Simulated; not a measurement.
Consider the redistribution: `C=C[CH2][InH2]` + `CB(Cl)O[SiH3]` → `C[B](Cl)[InH2]` + `C=CCO[SiH3]`.

Program: an electronic-structure code. Geometries: PBE0-D4/def2-TZVP. ΔE: electronic, gas phase. CBS: MP2 limit from def2 TZ/QZ plus the TZ coupled-cluster correction, frozen cores. Functionals use def2-TZVPP. def2 core potentials past Kr. For In outer-core shells are correlated without core-valence functions, which leaves a few kJ/mol of doubt a bond. One conformer a species, not always the lowest.

| level | ΔE (kcal/mol) |
| --- | --- |
| BLYP | 51.7 |
| BHLYP | 53.6 |

Q: What does CCSD(T)/CBS give? (Best estimate.)

A: the program gave: +56.8 kcal/mol. The listed levels differ from it by -5.1, -3.2 kcal/mol.

Q: What do rigid-rotor, harmonic-oscillator terms from PBE0-D4/def2-TZVP frequencies (298.15 K, 1 bar) make of the CCSD(T)/CBS value? (Estimate.)

A: The calculation gave: ΔZPE = -0.3 kcal/mol, ΔH = +56.9 kcal/mol, ΔS = 23 J/(mol·K), ΔG = +55.3 kcal/mol. Modes under 50 cm⁻¹ make the entropy rough.

Largest T1 diagnostic among the species: 0.014.

The D4 term adds +1.4 kcal/mol with B3LYP and +0.7 kcal/mol with PBE0; it sums over pairs of atoms, weighted by their polarisabilities, and B3LYP, whose exchange is more repulsive, gets the larger term. From PBE to PBE0 (25 % exact exchange), in def2-TZVPP and without D4, ΔE moves by +0.8 kcal/mol. In def2-TZVPP, CCSD(T) changes the Hartree–Fock value by +4.2 kcal/mol (the triples alone add +1.1 kcal/mol) and MP2 changes it by +8.2 kcal/mol.

B3LYP here is the variant with VWN-RPA as its local correlation; programs differ in this.

CCSD(T)/CBS has its own doubt, a few kJ/mol and more with outer-core shells, so smaller differences from it don't rank the levels.

Wall-clock times of runs on species here (9 to 13 atoms): PBE0-D4/def2-TZVPP single point (4 runs), 2.7 to 3.8 s each on 2 to 4 threads; CCSD(T)/def2-TZVPP single point (4 runs), 6 s to 3.9 min each on 2 to 4 threads, plus one NVIDIA H100 GPU for one of the runs. They ran on AMD EPYC 7R13 or Arm Neoverse V1 (where recorded). Some hosts and some GPUs were shared with other jobs. The program was a development build.
